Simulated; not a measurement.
Values are calculated unless marked as measured or tabulated.
The lawrencium ion Lr+ inside a hard spherical wall (all orbitals vanish at R), configuration held at [Rn] 5f14 7s2 and not refilled when levels cross. Code: a radial shooting solver on a logarithmic mesh with Libxc functionals. Model: scalar-relativistic Kohn-Sham, PBE, spin-unpolarised, spherical densities, finite nucleus; Fermi nuclear charge, rms radius 5.95 fm (estimated from 0.836 A^(1/3) + 0.57 fm). Eigenvalues in eV, with the zero of energy where the potential of the charges vanishes at infinity; a dash marks a level that is unbound or too diffuse for the functional's potential to be trusted. A positive occupied level is held by the wall or, in an anion where self-interaction has pushed it up, behind a barrier. The pressure on the wall is -dE/dV.

R (bohr)	E (hartree)	kinetic (hartree)	e(6s)	e(6p)	e(5f)	e(7s)	e(6d, empty)	e(7p, empty)	pressure (GPa)
free	-37491.8372	46604.234	-78.662	-37.779	-19.776	-11.441	-8.046	-5.958	0
12	-37491.8372	46604.234	-78.662	-37.779	-19.776	-11.441	-8.046	-5.952	< 0.0001
8	-37491.8352	46604.258	-78.572	-37.691	-19.687	-11.361	-7.957	-5.578	0.102
7	-37491.8291	46604.317	-78.384	-37.509	-19.499	-11.168	-7.766	-4.990	0.535
6	-37491.8056	46604.498	-77.902	-37.047	-19.020	-10.580	-7.250	-3.531	2.76
5	-37491.7174	46605.035	-76.808	-36.015	-17.926	-8.818	-5.931	0.189	14.9
4	-37491.3643	46606.863	-74.257	-33.652	-15.308	-3.124	-2.336	10.580	99.8
3.5	-37490.8306	46609.485	-71.537	-31.081	-12.406	4.184	1.846	22.549	305
3	-37489.4938	46615.824	-66.338	-25.817	-6.631	19.814	10.314	45.905	1100
2	-37472.6583	46685.386	-27.863	21.670	35.367	153.17	80.218	216.01	27600

Timing: 10 timed runs behind this took 0.18 to 0.22 s of wall time each (median 0.2 s), on one thread (processor not recorded).
